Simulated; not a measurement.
# Ligand exchange: HBr + C4H11NSi → NH3 + C4H9BrSi

Gas-phase species: HBr (hydrogen bromide), singlet; C4H11NSi `C=C[SiH](N)CC`, singlet; NH3 (ammonia) `N`, singlet; C4H9BrSi `C=C[SiH](Br)CC`, singlet. The partners trade Br for NH2: H–Br and Si–NH2 bonds give way to H–NH2 and Si–Br.

Shapes, held fixed at every level: PBE0-D4/def2-TZVP. Flexible molecules stand in one conformer, not always the lowest. Programs: an electronic-structure code. Electronic energies: no zero-point or thermal term.

Estimate ΔE of this reaction.

MP2/def2-TZVPP gives ΔE = -58.0 kJ/mol; the levels span -58.0 to -46.6. The median of the levels is -52.4. No measured value is set beside it here. Relativity is left out for Br. Outer-core shells of Br are correlated, in sets that cover them unevenly.

```tsv
level	kind	ΔE (kJ/mol)
HF/def2-TZVPP	Hartree–Fock	-51.4
PBE-D4/def2-TZVPP	GGA	-57.6
PBE0-D4/def2-TZVPP	global hybrid	-58.0
B2PLYP/def2-TZVPP	double hybrid	-52.4
CCSD(T)/def2-SVP	coupled cluster or CI	-47.1
CCSD/def2-SVP	coupled cluster or CI	-46.6
MP2/def2-TZVPP	perturbation theory	-58.0
```

Timing: 22 timed runs behind this (inputs of 2 to 17 atoms) needed 0.45 to 16 s of wall time each (median 2 s), on 2 threads of AMD EPYC 7R13, plus one NVIDIA H100 GPU for 10 of the runs. The hosts and some GPUs were shared with other jobs. The program was a development build.
